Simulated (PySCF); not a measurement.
One of the candidates below gave these computed data.

All candidates are C6H8O.

* Dipole: 3.42 D [B3LYP/def2-SVPD]
* 13C NMR: chemical shifts (computed TMS as zero) by class: 165.1 (1 C), 127.6 (1 C), 97.8 (1 C), 74.5 (1 C), 61.1 (1 C), 17.4 (1 C) ppm [GIAO CAM-B3LYP/pcSseg-2]
* UV, first state: lowest singlet excitation: 4.50 eV (276 nm, f = 0.030) [TDDFT B3LYP/def2-SVPD]
* UV, strongest line: among the 10 lowest singlet transitions: S9 at 6.86 eV (181 nm, f = 0.306) [TDDFT B3LYP/def2-SVPD]
* Rotational structure: rotational constants A, B, C: 6.439, 1.471, 1.216 GHz [PBE0-D3(BJ)/def2-SVP]
* NMR, other nuclei: isotropic shieldings of nuclei other than C and H, by class: 231 (1 O) ppm [GIAO CAM-B3LYP/pcSseg-2]
* Valence photoelectron: vertical ionisation energy: 7.28 eV [ΔSCF B3LYP/def2-SVPD]
* Triplet: lowest triplet excitation (Tamm–Dancoff): 3.39 eV [TDA B3LYP/def2-SVPD]

The electronic properties come from PySCF, for the isolated species, density fitting. Levels stand in brackets. Geometry: PBE0-D3(BJ)/def2-SVP, one conformer, isolated molecule. NMR classes are plain means over equivalent atoms (diastereotopic ones count apart unless rotation or inversion swaps them), as if these changed places fast.

Question: Which candidate is it?
A. `C/C=C1C=C/1OC`
B. `OCC1C=CC=C1`
C. `COC1=CCC=C1`
D. `C=C(C#CC)OC`
E. `C#CC(=C)OCC`

Answer: A. It is `C/C=C1C=C/1OC`. Numbering: `[CH3:1]/[CH:2]=[C:3]1[CH:4]=[C:5]/1[O:6][CH3:7]`. Its formula, C6H8O, gives 3 degrees of unsaturation: 1 ring and 2 π bonds in the structure found. 6 carbons fall into 6 classes; from least to most shielded: vinylic carbon bearing oxygen [C5] (165.1 ppm), fully substituted alkene carbon [C3] (127.6 ppm), alkene CH carbon [C4] (97.8 ppm), alkene CH carbon [C2] (74.5 ppm), methoxy carbon [C7] (61.1 ppm), allylic carbon [C1] (17.4 ppm). The other shieldings belong to: 231 ppm, ether oxygen [O6]. The first electron is taken from the HOMO, whose largest Löwdin shares are 0.34 on an alkene CH carbon, 0.22 on the fully substituted alkene carbon, 0.15 on an alkene CH carbon and 0.08 on the vinylic carbon bearing oxygen. The optimised geometry has point group Cs and is an asymmetric top.

The others, at the same levels:
- `OCC1C=CC=C1` fails: it has 4 carbon classes against 6; its computed 13C shifts are 153.2 (2 C), 148.9 (2 C), 65.1 (1 C), 63.7 (1 C) ppm, lowest singlet excitation is 4.78 eV (259 nm, f = 0.054) (against 4.50 eV) and vertical ionisation energy is 8.58 eV (against 7.28 eV).
- `C=C(C#CC)OC` fails: its computed 13C shifts are 163.0 (1 C), 97.2 (1 C), 92.9 (1 C), 83.4 (1 C), 56.4 (1 C), 3.4 (1 C) ppm, lowest singlet excitation is 5.50 eV (225 nm, f = 0.284 summed over 2 states within 0.01 eV) (against 4.50 eV) and vertical ionisation energy is 8.28 eV (against 7.28 eV).
- `C#CC(=C)OCC` fails: its computed lowest singlet excitation is 5.55 eV (224 nm, f = 0.226) (against 4.50 eV), vertical ionisation energy is 8.63 eV (against 7.28 eV) and rotational constant A is 5.875 GHz (against 6.439 GHz).
- `COC1=CCC=C1` fails: its computed 13C shifts are 180.0 (1 C), 150.8 (1 C), 144.6 (1 C), 103.5 (1 C), 57.9 (1 C), 41.6 (1 C) ppm, lowest singlet excitation is 4.84 eV (256 nm, f = 0.047) (against 4.50 eV) and vertical ionisation energy is 7.94 eV (against 7.28 eV).

Each candidate is one conformer, not necessarily the lowest. The conformers computed, where there is a choice (atom-mapped SMILES and torsion angles):
- `[CH3:1]/[CH:2]=[C:3]1[CH:4]=[C:5]/1[O:6][CH3:7]`: C4–C5–O6–C7 0°
- `[OH:1][CH2:2][CH:3]1[CH:4]=[CH:5][CH:6]=[CH:7]1`: O1–C2–C3–C4 55°, H–O1–C2–C3 42°
- `[CH2:1]=[C:2]([C:3]#[C:4][CH3:5])[O:6][CH3:7]`: C1–C2–O6–C7 0°
- `[CH:1]#[C:2][C:3](=[CH2:4])[O:5][CH2:6][CH3:7]`: C2–C3–O5–C6 180°, C3–O5–C6–C7 180°
- `[CH3:1][O:2][C:3]1=[CH:4][CH2:5][CH:6]=[CH:7]1`: C1–O2–C3–C4 0°

Wall times with 15 atoms in the input: TDDFT B3LYP/def2-SVPD (5 runs), 52 to 70 s each; PBE0-D3(BJ)/def2-SVP geometry optimisation (2 runs), 44 to 85 s each; CAM-B3LYP/pcSseg-2 NMR shielding (4 runs), 83 s to 1.8 min each. They ran on one thread of Intel Xeon Platinum 8488C (where recorded). Each time covers all that its run computed. Some hosts were shared with other jobs.
